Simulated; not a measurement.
Reactions of C3H6ClF (`FCCCCl`).

Isolated molecules relaxed with PBE0-D4/def2-TZVP; ΔE leaves out vibrations. CCSD(T)/CBS adds triple-zeta CCSD(T) − MP2 to the extrapolated MP2 energy (def2 sets, frozen cores). This one scheme is used for every species, atoms too. DFT in def2-TZVPP. Open shells (•) are unrestricted, without spin–orbit coupling. Spin–orbit coupling would lower the free atoms: a little for C, Cl, F. For Ge outer-core shells are correlated without core-valence functions, so the limit isn't a true one: a few kJ/mol of doubt a bond, and 10 to 20 or more in all where bonds break to atoms. Scalar relativity is left out up to krypton. One conformer a species, not always the lowest. Close contacts that the SMILES don't draw, and that count in the energies: Cl···B 2.37 Å in `BC(=O)CCl`.

| reaction | HF/CBS(def2) (kJ/mol) | r2SCAN-D4 (kJ/mol) | B2PLYP (kJ/mol) | CCSD(T)/CBS(def2) (kJ/mol) |
| --- | --- | --- | --- | --- |
| `FCCCCl` + `N[BH][GeH3]` → `N[B]([GeH3])CF` + `CCCl` | -17 | -22 | -20 | -18 |
| `FCCCCl` + `BC=O` → `BC(=O)CCl` + `CCF` | -30 | -36 | -30 | -29 |
| `FCCCCl` → 3 C• + Cl• + F• + 6 H• | 3081 | 4173 | 4115 | 4161 |
| `FCCCCl` + HCl → `ClCCCl` + `CF` | 31 | 38 | 34 | 38 |
| `FCCCCl` → `FCCCl` + `[CH2]` (triplet) | 295 | 421 | 433 | 445 |
| `FCCCCl` + `CBS` → `FCCBS` + `CCCl` | 6 | 9 | 7 | 8 |
| `FCCCCl` + NH₃ → `NCCCF` + HCl | 16 | 25 | 23 | 24 |
| `FCCCCl` + `CC(O)F` → `CC(F)OCCF` + `CCl` | 39 | 48 | 46 | 51 |
| `FCCCCl` → `CCCl` + `[CH]F` | 328 | 394 | 371 | 375 |
| `FCCCCl` + `[SiH3][GeH3]` → `ClC[SiH2][GeH3]` + `CCF` | -16 | -22 | -21 | -22 |

Largest T1 diagnostic: 0.021, for `BC=O`.

Wall times of runs on species here (2 to 15 atoms): PBE0-D4/def2-TZVPP single point (22 runs), 0.2 to 10 s each on 2 to 4 threads, plus one NVIDIA H100 GPU for one of the runs; PBE0-D4/def2-TZVP vibrational analysis (15 runs), 1.5 s to 3.9 min each on 2 to 4 threads. They ran on various AMD EPYC, Arm Neoverse and Intel Xeon processors (where recorded). Some hosts and some GPUs were shared, and the program was a development build.
